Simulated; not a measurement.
Values are calculated unless marked as measured or tabulated.
Zn3+, 27 electrons, occupied as [Ne] 3s1 3p6 3d9 4d1 (not the ground configuration). Level of theory: Dirac Kohn-Sham, BLYP, spin-unpolarised, spherical densities, point nucleus; open shells fill j = l - 1/2 first (a radial shooting solver on a logarithmic mesh with Libxc functionals).

Radial electron density D(r) = 4 pi r^2 rho(r):

r (bohr)  D(r) (e/bohr)
0.006637          7.482
0.007604          9.207
0.008781          11.36
0.01006           13.73
0.01153           16.40
0.01321           19.35
0.01525           22.69
0.01747           25.94
0.02002           29.10
0.02293           31.98
0.02628           34.35
0.03035           36.02
0.03477           36.64
0.03983           36.25
0.04563           34.96
0.0527            32.96
0.06038           31.01
0.06917           29.66
0.07925           29.48
0.0908            30.81
0.1049            33.73
0.1201            37.22
0.1376            40.27
0.1577            41.66
0.1821            40.36
0.2086            36.46
0.239             30.88
0.2739            25.25
0.3138            21.22
0.3624            19.70
0.4151            20.60
0.4756            22.44
0.5449            23.60
0.6293            22.85
0.721             20.08
0.826             15.98
0.9464            11.53
1.084             7.571
1.252             4.408
1.435             2.457
1.644             1.333
1.883            0.7747
2.175            0.5363
2.491            0.4587
2.854            0.4111
3.27             0.3419
3.747            0.2478
4.327            0.1460
4.957           0.07199
5.68            0.02816
6.507          0.008467
7.515          0.001720
8.61          0.0002709

D(r) has 3 maxima, at r = 0.0353, 0.159, 0.558 bohr, and minima at 0.0755, 0.365 bohr, inside which lie 2.11, 11.05 electrons.

Cost: the run behind this took 0.14 s on one thread of Arm Neoverse N1. The host was shared with other jobs.
